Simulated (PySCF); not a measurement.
Someone meant to run PySCF with PBE0/cc-pVDZ on CHCl2 (SMILES Cl[CH]Cl), doublet, geometry from GFN2-xTB.

The PySCF input:
```python
from pyscf import gto, scf, dft

mol = gto.Mole()
mol.atom = '''
    C     0.14277263   -0.00896264    0.68359394
    Cl   -0.04722300    1.45620990   -0.14607964
    Cl   -0.05344861   -1.45182812   -0.18290682
    H     0.85478161   -0.02071447    1.49120632
'''
mol.basis = 'cc-pvdz'
mol.spin = 1
mol.verbose = 4
mol.build()

mf = dft.UKS(mol)
mf.xc = '0.25*HF + PBE, PBE'
mf.kernel()
```

It wrote (shortened):

```
PySCF version 2.14.0

[INPUT] verbose = 4
[INPUT] num. atoms = 4
[INPUT] num. electrons = 41
[INPUT] charge = 0
[INPUT] spin (= nelec alpha-beta = 2S) = 1
[INPUT] symmetry False subgroup None
[INPUT] Mole.unit = angstrom
[INPUT] Symbol           X                Y                Z      unit          X                Y                Z       unit  Magmom
[INPUT]  1 C      0.142772630000  -0.008962640000   0.683593940000 AA    0.269801168784  -0.016936934953   1.291805327012 Bohr   0.0
[INPUT]  2 Cl    -0.047223000000   1.456209900000  -0.146079640000 AA   -0.089238536780   2.751837890880  -0.276050511975 Bohr   0.0
[INPUT]  3 Cl    -0.053448610000  -1.451828120000  -0.182906820000 AA   -0.101003234639  -2.743557526742  -0.345643796115 Bohr   0.0
[INPUT]  4 H      0.854781610000  -0.020714470000   1.491206320000 AA    1.615303139215  -0.039144675116   2.817971540021 Bohr   0.0

nuclear repulsion = 126.795127216422
number of shells = 18
number of NR pGTOs = 115
number of NR cGTOs = 55
basis = cc-pvdz
ecp = {}

******** <class 'pyscf.dft.uks.UKS'> ********
method = UKS
initial guess = minao
damping factor = 0
level_shift factor = 0
DIIS = <class 'pyscf.scf.diis.CDIIS'>
diis_start_cycle = 1
diis_space = 8
diis_damp = 0
SCF conv_tol = 1e-09
SCF conv_tol_grad = None
SCF max_cycles = 50
direct_scf = True
direct_scf_tol = 1e-13
number electrons alpha = 21  beta = 20
XC library pyscf.dft.libxc version 7.1.2
    S. Lehtola, C. Steigemann, M. J. T. Oliveira, and M. A. L. Marques,  SoftwareX 7, 1–5 (2018)
XC functionals = 0.25*HF + PBE, PBE
    J. P. Perdew, K. Burke, and M. Ernzerhof,  Phys. Rev. Lett. 77, 3865 (1996)
    J. P. Perdew, K. Burke, and M. Ernzerhof,  Phys. Rev. Lett. 78, 1396 (1997)
    J. P. Perdew, K. Burke, and M. Ernzerhof,  Phys. Rev. Lett. 77, 3865 (1996)
    J. P. Perdew, K. Burke, and M. Ernzerhof,  Phys. Rev. Lett. 78, 1396 (1997)
radial grids:
    Treutler-Ahlrichs [JCP 102, 346 (1995); DOI:10.1063/1.469408] (M4) radial grids

becke partition: Becke, JCP 88, 2547 (1988); DOI:10.1063/1.454033
pruning grids: <function nwchem_prune>
grids dens level: 3
symmetrized grids: False
atomic radii adjust function: <function treutler_atomic_radii_adjust>
small_rho_cutoff = 0
Set gradient conv threshold to 3.16228e-05
tot grids = 61688
init E= -974.093639838805

cycle= 1 E= -973.794668833973  delta_E= 0.299  |g|= 0.254  |ddm|= 1.53
cycle= 2 E= -973.790432498952  delta_E= 0.00424  |g|= 0.28  |ddm|= 0.514
cycle= 3 E= -973.830743784342  delta_E= -0.0403  |g|= 0.0601  |ddm|= 0.267
cycle= 4 E= -973.832820944033  delta_E= -0.00208  |g|= 0.0116  |ddm|= 0.0592
cycle= 5 E= -973.833012254448  delta_E= -0.000191  |g|= 0.00425  |ddm|= 0.0228
cycle= 6 E= -973.83303835046  delta_E= -2.61e-05  |g|= 0.00158  |ddm|= 0.00836
cycle= 7 E= -973.833042642917  delta_E= -4.29e-06  |g|= 0.000465  |ddm|= 0.00416
cycle= 8 E= -973.833042914187  delta_E= -2.71e-07  |g|= 0.000139  |ddm|= 0.000985
cycle= 9 E= -973.83304293886  delta_E= -2.47e-08  |g|= 3.68e-05  |ddm|= 0.000301
cycle= 10 E= -973.83304294073  delta_E= -1.87e-09  |g|= 9.06e-06  |ddm|= 9.77e-05
cycle= 11 E= -973.833042940855  delta_E= -1.24e-10  |g|= 2.4e-06  |ddm|= 2.59e-05
Extra cycle  E= -973.833042940856  delta_E= -6.82e-13  |g|= 1.67e-06  |ddm|= 6.17e-06
converged SCF energy = -973.833042940856  <S^2> = 0.75820165  2S+1 = 2.0081849
```

Question: What went wrong, and how is it mended?

Answer: The exchange weights add up to more than one. The run ends without an error, but with the wrong result: -973.83304 Eh against -958.70547 Eh for the correct input (-15.13 Eh). Signs: functional in use 0.25*HF + PBE, PBE in place of pbe0; <S^2> 0.76 in place of 0.75. Mend: '0.25*HF + 0.75*PBE, PBE'.
```diff
 mf = dft.UKS(mol)
-mf.xc = '0.25*HF + PBE, PBE'
+mf.xc = 'pbe0'
 mf.kernel()
```
